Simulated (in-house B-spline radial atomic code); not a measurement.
The outermost shell (largest non-relativistic mean radius) with and without relativity; Dirac values are averaged over j. Computed with an all-electron radial atomic-structure program (B-spline basis): non-relativistic Hartree-Fock and Dirac-Hartree-Fock, averages of the configuration (point nuclei without relativity, finite nuclei with it).

```tsv
ion	configuration	outermost shell	radius non-relativistic (bohr)	radius Dirac (bohr)	radius change (%)	level non-relativistic (eV)	level Dirac (eV)	spin-orbit splitting (eV)
He	1s2	1s	0.92727	0.92722	-0.0054038	-24.979	-24.98	-
Ne	[He] 2s2 2p6	2p	0.96527	0.96514	-0.013322	-23.141	-23.124	0.12414
Se	[Ar] 3d10 4s2 4p4	4p	2.3089	2.3017	-0.30853	-10.681	-10.653	0.41046
Rh	[Kr] 4d8 5s1	5s	3.7952	3.6068	-4.9635	-5.803	-6.2079	-
Ag	[Kr] 4d10 5s1	?	?	?	?	?	?	?
In	[Kr] 4d10 5s2 5p1	5p	3.7779	3.7607	-0.45707	-5.368	-5.3015	0.26388
Ba	[Xe] 6s2	?	?	?	?	?	?	?
At	[Xe] 4f14 5d10 6s2 6p5	6p	2.7022	2.6242	-2.8849	-10.337	-10.486	3.4753
Cf	[Rn] 5f10 7s2	7s	5.0067	4.2373	-15.367	-4.508	-5.4089	-
Es	[Rn] 5f11 7s2	?	?	?	?	?	?	?
Sg	[Rn] 5f14 6d4 7s2	7s	4.1352	3.129	-24.332	-5.664	-8.6771	-
```

Q: Fill in the row of Ag.

A: outermost shell: 5s; radius non-relativistic (bohr): 3.6565; radius Dirac (bohr): 3.4512; radius change (%): -5.6152; level non-relativistic (eV): -5.986; level Dirac (eV): -6.4533.

Q: Fill in the row of Ba.

A: outermost shell: 6s; radius non-relativistic (bohr): 5.2568; radius Dirac (bohr): 5.0834; radius change (%): -3.299; level non-relativistic (eV): -4.287; level Dirac (eV): -4.4402.

Q: Fill in the row of Es.

A: outermost shell: 7s; radius non-relativistic (bohr): 4.9689; radius Dirac (bohr): 4.1843; radius change (%): -15.791; level non-relativistic (eV): -4.542; level Dirac (eV): -5.4788.

Run times: 22 timed runs behind this needed 0.02 to 2.9 s of wall time each (median 0.24 s), on one thread (processor not recorded).
